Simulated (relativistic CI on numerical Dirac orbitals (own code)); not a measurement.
Computed by Dirac-Coulomb-Breit CI, KLI orbitals optimised for each configuration, model QED, unscaled Slater integrals (own radial code, finite nucleus).

The strongest absorption lines from the ground level of an ion, among the configurations computed and to levels below about 291 eV (vacuum wavelength in Å, gf): 42.624 (0.044), 42.689 (0.021), 42.740 (0.55), 42.899 (0.067), 42.950 (0.046), 43.004 (0.17), 43.274 (0.035), 43.791 (0.054).

Q: Which ion is it?
A. Rn37+
B. Rn39+
C. Bi34+
D. Hg31+

A: A. Rn37+ has 49 electrons and the ground level 4s2 4p6 4d10 4f3 4I°_9/2; the strongest line goes to 4s2 4p6 4d9 4f4 4I_9/2. The pattern of lines fixes the number of electrons, and along that sequence the line energies rise steadily with the charge (about as its square where n changes within one kind of shell, about linearly where n is kept but much faster in heavy ions where fine structure, which grows about as Z⁴, sets the gap, and irregularly where shells cross), which fixes Z. Configurations outside the model, such as inner-shell arrays, can give stronger lines. At this charge energies of transitions that change n are usually good to better than 1 %, and those within a shell (Δn = 0) to a few per cent. Terms inside the open d or f shell come out 10 to 20 % too wide with unscaled integrals.

LS names give the leading component of a level, which can be under half, so a name can repeat, a term be missing and a line seem to break the LS rules.

Timing: the calculation behind this needed 3.8 s (wall time) on one thread (processor not recorded).
